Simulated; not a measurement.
A set of 12 reactions (group exchange), with CCSD(T)/CBS values in kJ/mol:

```json
{"reaction": "`O=C[SiH2]BO` + CH₄ → `C[SiH2]BO` + `C=O`", "ΔE": "13.4"}
{"reaction": "`N#[C][AlH][Cl]` + CH₄ → `[CH3][AlH][C]#N` + HCl", "ΔE": "164.6"}
{"reaction": "`[SiH3][N]([SiH3])[AlH][Cl]` + `COC(C)(C)C` → `C[O][AlH][Cl]` + `CC(C)(C)N([SiH3])[SiH3]`", "ΔE": "-17.3"}
{"reaction": "`C/C=C/C` + `CCC` → `C/C=C/C(C)C` + CH₄", "ΔE": "-12.9"}
{"reaction": "`F[SiH2]C(Cl)Br` + `ClC[TeH]` → `F[SiH2]C[TeH]` + `ClC(Cl)Br`", "ΔE": "-4.9"}
{"reaction": "`[CH3][GeH3]` + `C#C[SiH2]S` → `C#C[SiH2][GeH3]` + CH₃SH", "ΔE": "81.9"}
{"reaction": "`[OH][Cd][Br]` + CH₄ → `[CH3][Cd][Br]` + H₂O", "ΔE": "14.7"}
{"reaction": "`COC(C)(F)F` + `B[SiH2]OC` → `B[SiH2]OCC` + `CC(O)(F)F`", "ΔE": "-70.4"}
{"reaction": "`N[SiH2]OBF` + `OCCCO` → `OCCBF` + `N[SiH2]OCO`", "ΔE": "159.5"}
{"reaction": "`FCCCl` + `COCF` → `FCOCCCl` + `CF`", "ΔE": "1.6"}
{"reaction": "`[NH2][SnH2][Cl]` + `C=C(N)I` → `[Cl][SnH2][I]` + `C=C(N)N`", "ΔE": "-119.3"}
{"reaction": "`N[SiH2]C[SiH2]N` + `CC1=C(F)C1` → `N[SiH2]C[SiH](N)F` + `CC1=CC1`", "ΔE": "-266.4"}
```

Gas-phase electronic energies from the program, PBE0-D4/def2-TZVP geometries. CBS: MP2 limit from def2 TZ/QZ plus the TZ coupled-cluster correction, frozen cores. Small cases extrapolate CCSD(T) itself. Double bonds are as drawn, so ΔE can hold a change between cis and trans. DFT in def2-TZVPP. B3LYP here is the variant with VWN-RPA as its local correlation; programs differ in this. def2 core potentials past Kr. For Br, Cd, Ge, I, Sn, Te outer-core shells are correlated without core-valence functions, which leaves a few kJ/mol of doubt a bond. Scalar relativity is left out up to krypton. Each species was taken in one conformer, which may not be the lowest.

Give the mean, mean absolute and largest difference (level minus CCSD(T)/CBS, kJ/mol) for: PBE-D4, r2SCAN-D4, PBE0-D4, B3LYP-D4, ωB97X-V, ωB97M-V, B2PLYP, r2SCAN, PBE0, B3LYP, HF/def2-QZVPP, MP2/def2-QZVPP, SCS-MP2/def2-QZVPP, MP2/CBS(def2). (Best estimate.)

The program gave:
| level | mean | mean absolute | largest |
| --- | --- | --- | --- |
| PBE-D4 | 0.4 | 6.8 | 29.0 |
| r2SCAN-D4 | 0.9 | 4.2 | 12.3 |
| PBE0-D4 | -1.3 | 5.5 | 19.5 |
| B3LYP-D4 | 0.8 | 4.3 | 12.3 |
| ωB97X-V | 0.5 | 4.1 | 13.2 |
| ωB97M-V | -0.4 | 2.6 | 8.3 |
| B2PLYP | 1.8 | 2.4 | 6.1 |
| r2SCAN | 1.3 | 4.6 | 12.4 |
| PBE0 | -0.2 | 6.4 | 19.7 |
| B3LYP | 2.5 | 5.7 | 12.7 |
| HF/def2-QZVPP | 2.4 | 11.1 | -33.0 |
| MP2/def2-QZVPP | -1.2 | 4.1 | 7.8 |
| SCS-MP2/def2-QZVPP | 0.8 | 2.3 | 5.5 |
| MP2/CBS(def2) | -1.5 | 4.2 | -8.7 |

The largest T1 diagnostic in the set is 0.017, for `O=C[SiH2]BO` (customary mark 0.02).

CCSD(T)/CBS is a level of theory with its own doubt, and the functionals carry their triple-zeta basis error, so these figures describe this set and don't rank the functionals.

Wall times of runs on species here (2 to 22 atoms): PBE-D4/def2-TZVPP single point (45 runs), 0.25 to 13 s each on 2 to 4 threads, plus one NVIDIA H100 GPU for 6 of the runs; wB97X-V/def2-TZVPP single point (45 runs), 0.5 to 16 s each on 2 to 4 threads, plus one NVIDIA H100 GPU for 6 of the runs; wB97M-V/def2-TZVPP single point (45 runs), 0.55 to 18 s each on 2 to 4 threads, plus one NVIDIA H100 GPU for 6 of the runs; PBE0-D4/def2-TZVP vibrational analysis (31 runs), 0.8 s to 3.8 min each on 2 to 4 threads, plus one NVIDIA H100 GPU for one of the runs. They ran on various AMD EPYC, Arm Neoverse and Intel Xeon processors (where recorded). Some hosts and some GPUs were shared, and the program was a development build.
